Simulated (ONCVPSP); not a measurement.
**Scattering properties, ONCV potential for thorium**

ONCVPSP 4.0.1 input, shortened (lines: element, Z, core and valence counts, functional; n l f; lmax; l rc ep ncon nbas qcut; lloc lpopt rc5 dvloc0; l nproj debl; icmod fcfact rcfact), LDA (Perdew-Wang 92), scalar-relativistic:

```
  Th 90.00   13    4  -001012      upf
    1    0    2.00
    2    0    2.00
    2    1    6.00
    3    0    2.00
    3    1    6.00
    3    2   10.00
    4    0    2.00
    4    1    6.00
    4    2   10.00
    4    3   14.00
    5    0    2.00
    5    1    6.00
    5    2   10.00
    6    0    2.00
    6    1    6.00
    6    2    2.00
    7    0    2.00
    3
    0    2.10    0.00    5    9    4.50
    1    1.85    0.00    4    8    3.90
    2    3.25    0.00    4    9    5.20
    3    3.45    0.19    5    8    3.70
    4    5    1.25    2.00
    0    2    2.50
    1    2    0.60
    2    3    3.70
    3    2    0.70
    0    0.00    0.00
```

In the p channel the program set the typed energies aside and used -0.863, 0.250 Ha. In the f channel the program set the typed energies aside and used -0.147, 0.553 Ha.

The phase is arctan(r·R′/R) of the radial function R(r), unwrapped; energies in Ha, scanned from -3 to 5 Ha. A pole is an energy at which the radial function vanishes at the test radius. The pseudo phase is shifted by a multiple of π to meet the all-electron one at the reference energy, and phase errors are pseudo minus all-electron; the curves can meet again beyond the range given. Levels narrower than the energy grid can be missing from the lists of poles.

Problem. For each channel, where are the poles, and over which energies does the pseudopotential scatter like the atom?

Solution.

```csv
channel,radius (bohr),reference energy (Ha),"poles, all-electron","poles, pseudo",unbroken range about the reference energy with phases within 0.05 rad,phase error 1 Ha above the reference energy (rad)
s,2.13,-0.17,-1.11,-1.11,the whole range,-0.000
p,1.88,-0.86,1.31,"1.04, 1.34",below 1.0,-0.000
d,3.29,-0.12,"0.26, 2.74","0.26, 2.74",below 1.1,-0.012
f,3.49,-0.15,"-0.11, 1.38, 3.80","-0.11, 1.06, 1.92",below 0.9,-0.024
```

Note: ghosts flagged at negative energy: s at -132.1 eV; GHOST(+) flagged for p at 28.7 eV, d at 214.2 eV. A true bound ghost makes a file unfit for plane-wave use.

Phases in the s channel:

```tsv
E (Ha)	all-electron	pseudo
-2.98	1.092	1.092
-2.76	0.976	0.976
-2.54	0.755	0.755
-2.32	0.266	0.266
-2.10	-0.553	-0.553
-1.88	-1.089	-1.089
-1.66	-1.331	-1.331
-1.44	-1.459	-1.459
-1.22	-1.540	-1.540
-1.00	-1.598	-1.598
-0.78	-1.645	-1.645
-0.56	-1.687	-1.687
-0.34	-1.727	-1.727
-0.12	-1.769	-1.769
0.10	-1.815	-1.815
0.32	-1.870	-1.870
0.54	-1.941	-1.941
0.76	-2.039	-2.039
0.98	-2.185	-2.186
1.20	-2.423	-2.425
1.42	-2.818	-2.823
1.64	-3.350	-3.358
1.86	-3.801	-3.810
2.08	-4.081	-4.088
2.30	-4.249	-4.254
2.52	-4.356	-4.361
2.74	-4.429	-4.434
2.96	-4.482	-4.487
3.18	-4.523	-4.528
3.40	-4.555	-4.560
3.62	-4.582	-4.587
3.84	-4.604	-4.609
4.06	-4.623	-4.629
4.28	-4.640	-4.646
4.50	-4.655	-4.662
4.72	-4.668	-4.676
4.94	-4.681	-4.690
```

Timing: the ONCVPSP run behind this needed 7.8 s of wall time on one thread (processor not recorded).
